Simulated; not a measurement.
Isolated molecules relaxed with PBE0-D4/def2-TZVP; ΔE leaves out vibrations. CBS: MP2 limit from def2 TZ/QZ plus the TZ coupled-cluster correction, frozen cores. This one scheme is used for every species. Double bonds are as drawn, so ΔE can hold a change between cis and trans. DFT in def2-TZVPP. def2 core potentials past Kr. For I outer-core shells are correlated without core-valence functions, which leaves a few kJ/mol of doubt a bond. One conformer a species, not always the lowest.

`NB(F)/C=C/[SiH3]` + HI → `[SiH3]/C=C/I` + `NBF`  (substitution at a C–B bond)

`NB(F)/C=C/[SiH3]`:

Cartesian coordinates in Å:
```
N 2.196 -0.742 1.687
B 0.891 -0.303 1.458
F 0.116 -0.047 2.525
C 0.306 -0.103 0.028
C -0.946 0.318 -0.189
Si -1.683 0.570 -1.879
H 2.570 -0.870 2.612
H 2.838 -0.954 0.945
H 0.938 -0.312 -0.837
H -1.564 0.523 0.686
H -0.666 0.231 -2.909
H -2.881 -0.293 -2.066
H -2.115 1.983 -2.061
```

HI:

Z-matrix (Å, degrees):
```
I
H 1 1.610
```

`[SiH3]/C=C/I`:

```xyz
9

Si   -0.519    0.427    1.218
C     0.632   -0.144   -0.130
C     0.179   -0.405   -1.347
I     1.369   -1.049   -2.933
H    -1.895    0.510    0.664
H    -0.496   -0.528    2.358
H    -0.102    1.761    1.725
H     1.692   -0.265    0.083
H    -0.860   -0.308   -1.638
```

`NBF`:

Z-matrix (Å, degrees):
```
N
B 1 1.389
H 1 1.006 2 122.9
H 1 1.004 2 122.4 3 -180.0
F 2 1.337 1 119.2 3 0.0
H 2 1.196 1 121.8 3 -180.0
```

```tsv
level	ΔE (kJ/mol)
PBE-D4	47.8
r2SCAN-D4	53.4
ωB97M-V	55.9
B2PLYP	49.1
PBE0	53.4
SCS-MP2/def2-TZVPP	44.5
HF/def2-QZVPP	61.4
MP2/def2-QZVPP	41.1
```

Problem. What does CCSD(T)/CBS give? (Estimate.)

Solution. Computed: +48.6 kJ/mol. The listed levels differ from it by -0.8, 4.8, 7.3, 0.5, 4.8, -4.1, 12.8, -7.5 kJ/mol.

Largest T1 diagnostic among the species: 0.012.

In def2-TZVPP, CCSD(T) changes the Hartree–Fock value by −10.1 kJ/mol (the triples alone add −3.3 kJ/mol) and MP2 changes it by −18.8 kJ/mol. From PBE to PBE0 (25 % exact exchange), in def2-TZVPP and without D4, ΔE moves by +5.8 kJ/mol.

CCSD(T)/CBS has its own doubt, a few kJ/mol and more with outer-core shells, so smaller differences from it don't rank the levels.

Wall times of runs on species here (2 to 13 atoms): PBE-D4/def2-TZVPP single point (4 runs), 0.4 to 2.7 s each on 2 to 4 threads; B97M-V/def2-TZVPP single point (3 runs), 0.9 to 10 s each on 2 to 4 threads; wB97M-V/def2-TZVPP single point (4 runs), 1.2 to 10 s each on 2 to 4 threads; PBE0-D4/def2-TZVP relaxation (4 runs), 2 to 30 s each on 2 to 4 threads; CCSD(T)/def2-TZVPP single point (4 runs), 0.8 s to 6.6 min each on 2 to 4 threads; CCSD(T)/def2-QZVPP single point (2 runs), 2.6 s to 2.8 min each on 2 threads. They ran on Intel Xeon 6975P-C or Intel Xeon at 2.6 GHz (where recorded). Some hosts were shared, and the program was a development build.
